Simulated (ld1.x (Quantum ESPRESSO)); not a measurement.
## Cutoff test, chromium, TM

```
Element                 : Cr (Z = 24)
Generator               : ld1.x (Quantum ESPRESSO) 7.5
Type                    : norm-conserving Troullier–Martins (Kleinman–Bylander form)
Functional              : PBE
Relativity              : fully relativistic
Frozen core             : [Ar]
Valence charge          : 6
Reference configuration : 3d5 4s1 4p0
Partial waves           : 4s (bound): rc 2.05 bohr; 4p (bound, empty): rc 3.85 bohr; 3d (bound): rc 1.25 bohr
Local potential         : the d channel
Core correction         : Bessel-smoothed model core inside 1.15 bohr
```

Open shells are filled in proportion to 2j + 1 (rel_dist='average').

The pseudo-atom Hamiltonian at the reference potential is diagonalised in spherical Bessel functions j_l(qr) that vanish at 20 bohr, with q² up to the cutoff. All-electron valence levels (Ry): 4s -0.2945, 4p1/2 -0.0739, 4p3/2 -0.0721, 3d3/2 -0.2176, 3d5/2 -0.2119.

**Question.** How do the lowest levels (Ry) of each channel move with the cutoff, and are there ghosts?

**Answer.**

| cutoff (Ry) | s #1 | s #2 | s #3 | p1/2 #1 | p1/2 #2 | p3/2 #1 | p3/2 #2 | d3/2 #1 | d3/2 #2 | d5/2 #1 | f #1 | Σ f·Δε (mRy) |
| --- | --- | --- | --- | --- | --- | --- | --- | --- | --- | --- | --- | --- |
| 8 | -3.4414 | -0.2843 | 0.0053 | -0.0738 | 0.0486 | -0.0720 | 0.0491 | 0.0490 | 0.1292 | 0.0490 | 0.1052 | 1325.7 |
| 12 | -7.7169 | -0.2911 | 0.0049 | -0.0738 | 0.0485 | -0.0720 | 0.0491 | 0.0486 | 0.1274 | 0.0486 | 0.1052 | 1316.8 |
| 18 | -12.1098 | -0.2940 | 0.0047 | -1.0589 | -0.0738 | -1.1514 | -0.0720 | 0.0479 | 0.1249 | 0.0479 | 0.1052 | 1311.0 |
| 30 | -15.5616 | -0.2942 | 0.0046 | -4.2276 | -0.0738 | -4.3310 | -0.0720 | 0.0465 | 0.1188 | 0.0465 | 0.1052 | 1303.5 |
| 40 | -17.0597 | -0.2944 | 0.0045 | -5.8100 | -0.0738 | -5.9147 | -0.0720 | 0.0425 | 0.1040 | 0.0425 | 0.1052 | 1283.1 |
| 50 | -17.7902 | -0.2944 | 0.0045 | -6.9036 | -0.0738 | -7.0079 | -0.0720 | 0.0219 | 0.0738 | 0.0219 | 0.1052 | 1180.4 |
| 60 | -18.1164 | -0.2945 | 0.0045 | -7.4566 | -0.0738 | -7.5598 | -0.0720 | -0.0372 | 0.0600 | -0.0372 | 0.1052 | 884.6 |
| 80 | -18.3249 | -0.2945 | 0.0045 | -7.9658 | -0.0738 | -8.0667 | -0.0720 | -0.1503 | 0.0553 | -0.1503 | 0.1052 | 319.0 |
| 110 | -18.3568 | -0.2945 | 0.0045 | -8.0868 | -0.0738 | -8.1865 | -0.0720 | -0.2092 | 0.0543 | -0.2092 | 0.1052 | 24.9 |
| 140 | -18.3576 | -0.2945 | 0.0045 | -8.0916 | -0.0738 | -8.1912 | -0.0720 | -0.2140 | 0.0543 | -0.2140 | 0.1052 | 0.7 |
| 180 | -18.3600 | -0.2945 | 0.0045 | -8.0922 | -0.0738 | -8.1918 | -0.0720 | -0.2140 | 0.0543 | -0.2140 | 0.1052 | 0.5 |
| 400 | -18.3606 | -0.2945 | 0.0045 | -8.0931 | -0.0738 | -8.1927 | -0.0720 | -0.2141 | 0.0543 | -0.2141 | 0.1052 | 0.0 |

Result: ghost states, extra bound levels that the all-electron valence spectrum of the same l lacks: s at -249.8 eV, p3/2 at -111.5 eV, p1/2 at -110.1 eV (a true bound ghost makes a file unfit for plane-wave use); 10 mRy is reached at 120 Ry and 1 mRy at 140 Ry.

Its largest configuration-test error is -2970 meV.

Timing: the run behind this took 1.3 s of wall time on one thread (processor not recorded).
